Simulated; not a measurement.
Molecular dynamics of C2H7FSi2

Input file:

```yaml
crystal:
  periodic: [false, false, false]
  atoms:
    - { symbol: F, position_ang: [1.261219, 1.006566, 1.983796] }
    - { symbol: C, position_ang: [0.187108, 0.554109, 1.204857] }
    - { symbol: Si, position_ang: [0.195747, -1.238818, 0.509163] }
    - { symbol: C, position_ang: [-0.408895, -0.558763, -1.139925] }
    - { symbol: Si, position_ang: [-0.035371, 1.203972, -0.591492] }
    - { symbol: H, position_ang: [-0.758489, 0.71798, 1.767613] }
    - { symbol: H, position_ang: [1.527693, -1.793551, 0.420198] }
    - { symbol: H, position_ang: [-0.670901, -2.191822, 1.169299] }
    - { symbol: H, position_ang: [0.138794, -0.903025, -2.019091] }
    - { symbol: H, position_ang: [-1.472243, -0.737532, -1.313196] }
    - { symbol: H, position_ang: [1.196667, 1.706463, -1.156649] }
    - { symbol: H, position_ang: [-1.084331, 2.179221, -0.800372] }
basis:
  gaussian: { orbitals: STO-3G }
hamiltonian:
  xc: pbe0
md:
  timestep: 0.5
  n_steps: 266
  ensemble: nvt_langevin
  temperature: 500.0
  initial_velocities: maxwell_boltzmann
  seed: 419756
  friction: 0.02
scf:
  lower_state_search: "off"
```

Command:

```bash
$ dft run input.yaml --threads 1 --pin off --max-ram 2048MiB --backend cpu --events-out ev --progress --plain --runs-dir out
```

It starts from a relaxed structure.

Output, in part (one step line in 3, the closing report, with atoms numbered from 0):

```
md step     0: t =     0.00 fs  T =   458.3 K  F+E_penalty+E_count = -20401.84564648 eV  E_kin = 0.710930 eV  (12 SCF iters)
md step     3: t =     1.50 fs  T =   374.3 K  F+E_penalty+E_count = -20401.74139357 eV  E_kin = 0.580650 eV  (19 SCF iters)
md step     6: t =     3.00 fs  T =   257.7 K  F+E_penalty+E_count = -20401.60757154 eV  E_kin = 0.399756 eV  (12 SCF iters)
md step     9: t =     4.50 fs  T =   257.6 K  F+E_penalty+E_count = -20401.58161413 eV  E_kin = 0.399501 eV  (19 SCF iters)
md step    12: t =     6.00 fs  T =   290.4 K  F+E_penalty+E_count = -20401.54619833 eV  E_kin = 0.450456 eV  (19 SCF iters)
md step    15: t =     7.50 fs  T =   319.8 K  F+E_penalty+E_count = -20401.45197932 eV  E_kin = 0.496099 eV  (19 SCF iters)
md step    18: t =     9.00 fs  T =   385.7 K  F+E_penalty+E_count = -20401.46763885 eV  E_kin = 0.598271 eV  (19 SCF iters)
md step    21: t =    10.50 fs  T =   357.6 K  F+E_penalty+E_count = -20401.44526850 eV  E_kin = 0.554649 eV  (19 SCF iters)
md step    24: t =    12.00 fs  T =   357.2 K  F+E_penalty+E_count = -20401.37098249 eV  E_kin = 0.554031 eV  (19 SCF iters)
md step    27: t =    13.50 fs  T =   384.8 K  F+E_penalty+E_count = -20401.39488717 eV  E_kin = 0.596794 eV  (19 SCF iters)
md step    30: t =    15.00 fs  T =   436.8 K  F+E_penalty+E_count = -20401.46609899 eV  E_kin = 0.677590 eV  (19 SCF iters)
md step    33: t =    16.50 fs  T =   404.8 K  F+E_penalty+E_count = -20401.36704550 eV  E_kin = 0.627953 eV  (19 SCF iters)
md step    36: t =    18.00 fs  T =   362.5 K  F+E_penalty+E_count = -20401.29424798 eV  E_kin = 0.562325 eV  (19 SCF iters)
md step    39: t =    19.50 fs  T =   380.1 K  F+E_penalty+E_count = -20401.39507457 eV  E_kin = 0.589556 eV  (19 SCF iters)
md step    42: t =    21.00 fs  T =   341.1 K  F+E_penalty+E_count = -20401.33358071 eV  E_kin = 0.529015 eV  (19 SCF iters)
md step    45: t =    22.50 fs  T =   351.2 K  F+E_penalty+E_count = -20401.26966639 eV  E_kin = 0.544788 eV  (19 SCF iters)
md step    48: t =    24.00 fs  T =   468.5 K  F+E_penalty+E_count = -20401.35935608 eV  E_kin = 0.726657 eV  (19 SCF iters)
md step    51: t =    25.50 fs  T =   567.5 K  F+E_penalty+E_count = -20401.48053794 eV  E_kin = 0.880244 eV  (19 SCF iters)
md step    54: t =    27.00 fs  T =   525.6 K  F+E_penalty+E_count = -20401.43093261 eV  E_kin = 0.815259 eV  (19 SCF iters)
md step    57: t =    28.50 fs  T =   513.4 K  F+E_penalty+E_count = -20401.35172923 eV  E_kin = 0.796300 eV  (19 SCF iters)
md step    60: t =    30.00 fs  T =   424.0 K  F+E_penalty+E_count = -20401.36671567 eV  E_kin = 0.657737 eV  (19 SCF iters)
md step    63: t =    31.50 fs  T =   361.3 K  F+E_penalty+E_count = -20401.33004809 eV  E_kin = 0.560365 eV  (17 SCF iters)
md step    66: t =    33.00 fs  T =   335.5 K  F+E_penalty+E_count = -20401.32786779 eV  E_kin = 0.520452 eV  (18 SCF iters)
md step    69: t =    34.50 fs  T =   396.2 K  F+E_penalty+E_count = -20401.40357006 eV  E_kin = 0.614574 eV  (19 SCF iters)
md step    72: t =    36.00 fs  T =   434.9 K  F+E_penalty+E_count = -20401.50249658 eV  E_kin = 0.674656 eV  (19 SCF iters)
md step    75: t =    37.50 fs  T =   414.1 K  F+E_penalty+E_count = -20401.53707018 eV  E_kin = 0.642263 eV  (19 SCF iters)
md step    78: t =    39.00 fs  T =   357.4 K  F+E_penalty+E_count = -20401.50842559 eV  E_kin = 0.554426 eV  (19 SCF iters)
md step    81: t =    40.50 fs  T =   337.2 K  F+E_penalty+E_count = -20401.41164056 eV  E_kin = 0.523004 eV  (19 SCF iters)
md step    84: t =    42.00 fs  T =   256.3 K  F+E_penalty+E_count = -20401.25488038 eV  E_kin = 0.397541 eV  (19 SCF iters)
md step    87: t =    43.50 fs  T =   244.7 K  F+E_penalty+E_count = -20401.26432074 eV  E_kin = 0.379590 eV  (19 SCF iters)
md step    90: t =    45.00 fs  T =   338.7 K  F+E_penalty+E_count = -20401.39498339 eV  E_kin = 0.525370 eV  (19 SCF iters)
md step    93: t =    46.50 fs  T =   316.3 K  F+E_penalty+E_count = -20401.35610692 eV  E_kin = 0.490657 eV  (19 SCF iters)
md step    96: t =    48.00 fs  T =   300.7 K  F+E_penalty+E_count = -20401.33717761 eV  E_kin = 0.466399 eV  (19 SCF iters)
md step    99: t =    49.50 fs  T =   340.0 K  F+E_penalty+E_count = -20401.46118266 eV  E_kin = 0.527397 eV  (19 SCF iters)
md step   102: t =    51.00 fs  T =   332.6 K  F+E_penalty+E_count = -20401.43158525 eV  E_kin = 0.515907 eV  (19 SCF iters)
md step   105: t =    52.50 fs  T =   225.9 K  F+E_penalty+E_count = -20401.26141569 eV  E_kin = 0.350457 eV  (19 SCF iters)
md step   108: t =    54.00 fs  T =   190.7 K  F+E_penalty+E_count = -20401.21401303 eV  E_kin = 0.295853 eV  (19 SCF iters)
md step   111: t =    55.50 fs  T =   230.2 K  F+E_penalty+E_count = -20401.33684093 eV  E_kin = 0.357052 eV  (19 SCF iters)
md step   114: t =    57.00 fs  T =   287.2 K  F+E_penalty+E_count = -20401.39288522 eV  E_kin = 0.445498 eV  (19 SCF iters)
md step   117: t =    58.50 fs  T =   288.9 K  F+E_penalty+E_count = -20401.37161421 eV  E_kin = 0.448190 eV  (19 SCF iters)
md step   120: t =    60.00 fs  T =   297.1 K  F+E_penalty+E_count = -20401.42787438 eV  E_kin = 0.460874 eV  (19 SCF iters)
md step   123: t =    61.50 fs  T =   347.3 K  F+E_penalty+E_count = -20401.46323642 eV  E_kin = 0.538648 eV  (19 SCF iters)
md step   126: t =    63.00 fs  T =   364.5 K  F+E_penalty+E_count = -20401.46769173 eV  E_kin = 0.565408 eV  (19 SCF iters)
md step   129: t =    64.50 fs  T =   383.2 K  F+E_penalty+E_count = -20401.46427925 eV  E_kin = 0.594445 eV  (19 SCF iters)
md step   132: t =    66.00 fs  T =   371.6 K  F+E_penalty+E_count = -20401.44818062 eV  E_kin = 0.576359 eV  (19 SCF iters)
md step   135: t =    67.50 fs  T =   350.0 K  F+E_penalty+E_count = -20401.39076003 eV  E_kin = 0.542903 eV  (19 SCF iters)
md step   138: t =    69.00 fs  T =   404.3 K  F+E_penalty+E_count = -20401.42351243 eV  E_kin = 0.627099 eV  (19 SCF iters)
md step   141: t =    70.50 fs  T =   368.0 K  F+E_penalty+E_count = -20401.39510942 eV  E_kin = 0.570777 eV  (19 SCF iters)
md step   144: t =    72.00 fs  T =   344.1 K  F+E_penalty+E_count = -20401.33107425 eV  E_kin = 0.533684 eV  (19 SCF iters)
md step   147: t =    73.50 fs  T =   305.0 K  F+E_penalty+E_count = -20401.33055863 eV  E_kin = 0.473122 eV  (19 SCF iters)
md step   150: t =    75.00 fs  T =   277.9 K  F+E_penalty+E_count = -20401.35737189 eV  E_kin = 0.431063 eV  (19 SCF iters)
md step   153: t =    76.50 fs  T =   296.1 K  F+E_penalty+E_count = -20401.41892660 eV  E_kin = 0.459323 eV  (19 SCF iters)
md step   156: t =    78.00 fs  T =   349.4 K  F+E_penalty+E_count = -20401.50857586 eV  E_kin = 0.542029 eV  (19 SCF iters)
md step   159: t =    79.50 fs  T =   304.6 K  F+E_penalty+E_count = -20401.47017459 eV  E_kin = 0.472538 eV  (19 SCF iters)
md step   162: t =    81.00 fs  T =   254.6 K  F+E_penalty+E_count = -20401.39653733 eV  E_kin = 0.394875 eV  (19 SCF iters)
md step   165: t =    82.50 fs  T =   245.3 K  F+E_penalty+E_count = -20401.44898008 eV  E_kin = 0.380552 eV  (19 SCF iters)
md step   168: t =    84.00 fs  T =   344.2 K  F+E_penalty+E_count = -20401.55316325 eV  E_kin = 0.533855 eV  (19 SCF iters)
md step   171: t =    85.50 fs  T =   336.8 K  F+E_penalty+E_count = -20401.54237245 eV  E_kin = 0.522442 eV  (19 SCF iters)
md step   174: t =    87.00 fs  T =   379.9 K  F+E_penalty+E_count = -20401.56225961 eV  E_kin = 0.589303 eV  (19 SCF iters)
md step   177: t =    88.50 fs  T =   431.8 K  F+E_penalty+E_count = -20401.62642934 eV  E_kin = 0.669827 eV  (18 SCF iters)
md step   180: t =    90.00 fs  T =   442.2 K  F+E_penalty+E_count = -20401.63154470 eV  E_kin = 0.685948 eV  (18 SCF iters)
md step   183: t =    91.50 fs  T =   399.3 K  F+E_penalty+E_count = -20401.55901734 eV  E_kin = 0.619327 eV  (18 SCF iters)
md step   186: t =    93.00 fs  T =   333.4 K  F+E_penalty+E_count = -20401.46724944 eV  E_kin = 0.517216 eV  (18 SCF iters)
md step   189: t =    94.50 fs  T =   280.0 K  F+E_penalty+E_count = -20401.42062989 eV  E_kin = 0.434275 eV  (18 SCF iters)
md step   192: t =    96.00 fs  T =   366.2 K  F+E_penalty+E_count = -20401.45447789 eV  E_kin = 0.568026 eV  (18 SCF iters)
md step   195: t =    97.50 fs  T =   353.2 K  F+E_penalty+E_count = -20401.47312424 eV  E_kin = 0.547917 eV  (18 SCF iters)
md step   198: t =    99.00 fs  T =   340.9 K  F+E_penalty+E_count = -20401.38662856 eV  E_kin = 0.528766 eV  (18 SCF iters)
md step   201: t =   100.50 fs  T =   364.4 K  F+E_penalty+E_count = -20401.43180984 eV  E_kin = 0.565237 eV  (19 SCF iters)
md step   204: t =   102.00 fs  T =   409.9 K  F+E_penalty+E_count = -20401.43974457 eV  E_kin = 0.635870 eV  (19 SCF iters)
md step   207: t =   103.50 fs  T =   315.5 K  F+E_penalty+E_count = -20401.28419200 eV  E_kin = 0.489312 eV  (19 SCF iters)
md step   210: t =   105.00 fs  T =   308.8 K  F+E_penalty+E_count = -20401.19094898 eV  E_kin = 0.478966 eV  (19 SCF iters)
md step   213: t =   106.50 fs  T =   424.5 K  F+E_penalty+E_count = -20401.30649654 eV  E_kin = 0.658387 eV  (19 SCF iters)
md step   216: t =   108.00 fs  T =   476.5 K  F+E_penalty+E_count = -20401.35864559 eV  E_kin = 0.739065 eV  (19 SCF iters)
md step   219: t =   109.50 fs  T =   444.2 K  F+E_penalty+E_count = -20401.31734975 eV  E_kin = 0.689081 eV  (19 SCF iters)
md step   222: t =   111.00 fs  T =   461.1 K  F+E_penalty+E_count = -20401.39160648 eV  E_kin = 0.715257 eV  (19 SCF iters)
md step   225: t =   112.50 fs  T =   455.3 K  F+E_penalty+E_count = -20401.42538046 eV  E_kin = 0.706152 eV  (19 SCF iters)
md step   228: t =   114.00 fs  T =   384.4 K  F+E_penalty+E_count = -20401.30019186 eV  E_kin = 0.596316 eV  (19 SCF iters)
md step   231: t =   115.50 fs  T =   375.3 K  F+E_penalty+E_count = -20401.22979756 eV  E_kin = 0.582062 eV  (19 SCF iters)
md step   234: t =   117.00 fs  T =   371.5 K  F+E_penalty+E_count = -20401.22744580 eV  E_kin = 0.576210 eV  (19 SCF iters)
md step   237: t =   118.50 fs  T =   343.7 K  F+E_penalty+E_count = -20401.20296155 eV  E_kin = 0.533157 eV  (19 SCF iters)
md step   240: t =   120.00 fs  T =   294.2 K  F+E_penalty+E_count = -20401.16896727 eV  E_kin = 0.456301 eV  (19 SCF iters)
md step   243: t =   121.50 fs  T =   273.8 K  F+E_penalty+E_count = -20401.19768301 eV  E_kin = 0.424675 eV  (19 SCF iters)
md step   246: t =   123.00 fs  T =   377.5 K  F+E_penalty+E_count = -20401.31461732 eV  E_kin = 0.585557 eV  (19 SCF iters)
md step   249: t =   124.50 fs  T =   361.7 K  F+E_penalty+E_count = -20401.37073324 eV  E_kin = 0.560996 eV  (19 SCF iters)
md step   252: t =   126.00 fs  T =   350.4 K  F+E_penalty+E_count = -20401.35477516 eV  E_kin = 0.543582 eV  (19 SCF iters)
md step   255: t =   127.50 fs  T =   424.1 K  F+E_penalty+E_count = -20401.40452049 eV  E_kin = 0.657791 eV  (19 SCF iters)
md step   258: t =   129.00 fs  T =   430.5 K  F+E_penalty+E_count = -20401.50167796 eV  E_kin = 0.667697 eV  (19 SCF iters)
md step   261: t =   130.50 fs  T =   450.8 K  F+E_penalty+E_count = -20401.50729481 eV  E_kin = 0.699269 eV  (19 SCF iters)
md step   264: t =   132.00 fs  T =   420.8 K  F+E_penalty+E_count = -20401.43160571 eV  E_kin = 0.652734 eV  (19 SCF iters)
md step   266: t =   133.00 fs  T =   450.5 K  F+E_penalty+E_count = -20401.41241316 eV  E_kin = 0.698792 eV  (19 SCF iters)
Total energy: -20401.41243002 eV, -749.7380782294 hartree
Atom 0 at     1.326838     0.706936     2.244973 Å, force    -1.048938     0.369885    -0.712534 eV/Å
Atom 1 at     0.205501     0.553001     1.358334 Å, force     2.089091    -0.095665    -0.423844 eV/Å
Atom 2 at     0.067466    -1.155034     0.597941 Å, force     0.234390    -0.794095    -0.629435 eV/Å
Atom 3 at    -0.055085    -0.491993    -1.163392 Å, force    -0.249635     2.107172     2.321298 eV/Å
Atom 4 at     0.278755     1.268340    -0.453516 Å, force    -2.600339    -0.064937     0.833485 eV/Å
Atom 5 at    -0.723364     0.765728     1.867384 Å, force    -0.797160     0.685335     0.616571 eV/Å
Atom 6 at     1.223463    -1.978006     0.848006 Å, force     0.016046    -0.197281     0.032690 eV/Å
Atom 7 at    -1.148697    -1.764936     1.016747 Å, force    -0.406960    -0.602310     0.128583 eV/Å
Atom 8 at     0.667755    -0.740804    -1.889362 Å, force     0.911789    -0.912216    -1.139751 eV/Å
Atom 9 at    -1.065590    -0.560459    -1.526848 Å, force    -0.424234    -0.168423    -0.607723 eV/Å
Atom 10 at     1.467621     1.905265    -0.736679 Å, force     2.006338     0.462154    -0.554174 eV/Å
Atom 11 at    -0.720097     2.324022    -0.738430 Å, force     0.269614    -0.789620     0.134836 eV/Å
Dipole moment:    -0.137669    -0.092008    -0.195396 e Å
```

The run went to its last step. The mean temperature of the second half is 27 % below the set value. A run of 0.13 ps of so small a system gives no equilibrium averages. Limits of this set-up: minimal basis.

The same pairs are bonded in the first frame and the last. Pairs count as bonded within 1.25 times the sum of covalent radii (0.12 Å more for H–H).

Last frame:

```xyz
12
Properties=species:S:1:pos:R:3
F 1.327 0.707 2.245
C 0.205 0.553 1.358
Si 0.068 -1.155 0.598
C -0.055 -0.492 -1.163
Si 0.279 1.268 -0.454
H -0.723 0.766 1.867
H 1.224 -1.978 0.848
H -1.149 -1.765 1.017
H 0.668 -0.741 -1.889
H -1.066 -0.560 -1.527
H 1.468 1.905 -0.737
H -0.720 2.324 -0.738
```

Time of the run: 6.2 min on 1 thread of Intel(R) Xeon(R) Platinum 8488C (Sapphire Rapids), with other jobs on the host, peak memory 0.11 GiB.
